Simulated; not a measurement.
Input:

Input:
```yaml
crystal:
  periodic: [false, false, false]
  atoms:
    - {symbol: B, position_ang: [-0.94443884, 0.15014704, -0.17988213]}
    - {symbol: F, position_ang: [-2.19040085, 0.34308503, -0.42880796]}
    - {symbol: B, position_ang: [0.57016010, -0.08686127, 0.12089082]}
    - {symbol: F, position_ang: [1.26432425, -1.14381055, -0.34015937]}
    - {symbol: F, position_ang: [1.32289341, 0.74174447, 0.86681431]}
basis:
  gaussian:
    orbitals: def2-TZVP
hamiltonian:
  xc: b3lyp
  dispersion: d3bj
magnetization: {spin_polarized: true, initial_magnetization: 1}
relax: {f_tol: 0.002, max_steps: 150}
```

**Question.** Which total energy does the run end on?

**Answer.** -349.48052 Eh (B3LYP-D3(BJ)/def2-TZVP). The basis has 155 functions.
